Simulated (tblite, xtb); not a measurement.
H2Al2Br4, singlet, geometry from GFN2-xTB (such geometries of metal compounds can be far from the true shape). Base run: GFN1-xTB run with xtb 6.7.1.

Input for xtb:
```
$ xtb mol.xyz --gfn 1 --json

# file mol.xyz
8

Al     1.33883180    -0.00324852     0.00512082
Al    -1.33883180     0.00324852    -0.00512082
H      0.00289370     1.18758897    -0.00317581
Br     2.18407059     0.00019421     2.06268283
Br     2.19975858    -0.01083108    -2.04591538
H     -0.00289370    -1.18758897     0.00317581
Br    -2.19975858     0.01083108     2.04591538
Br    -2.18407059    -0.00019421    -2.06268283
```

Programs used: tblite, xtb; a row that names a program was run with it.

Variants of this job, named by their change:

```csv
change,ΔE vs base (kJ/mol),HOMO-LUMO gap (eV),G_solv (kcal/mol),SCF cycles
base,0.00,3.50,-,9
alpb = methanol,…,3.51,…,9
acc = 30,0.00,3.50,-,8
"program = tblite; method = gfn1; option = (--etemp, 2000)",-0.04,-,-,-
acc = 0.0001,0.00,3.50,-,12
etemp = 10000,…,…,-,9
program = tblite; method = gfn1,-0.04,-,-,-
acc = 0.1,0.00,3.50,-,10
gbsa = chcl3,-46.6,3.50,-11.13,9
alpb = dmso,-48.1,3.51,-11.50,9
acc = 1000,0.00,3.50,-,7
```

Question: Some entries are withheld; supply them.

Answer: 
- alpb = methanol, ΔE vs base (kJ/mol): -40.1
- alpb = methanol, G_solv (kcal/mol): -9.59
- etemp = 10000, ΔE vs base (kJ/mol): -89.1
- etemp = 10000, HOMO-LUMO gap (eV): 3.55

ALPB and GBSA are two models with their own fitted parameters for each solvent, which aren't always the measured dielectric constant.
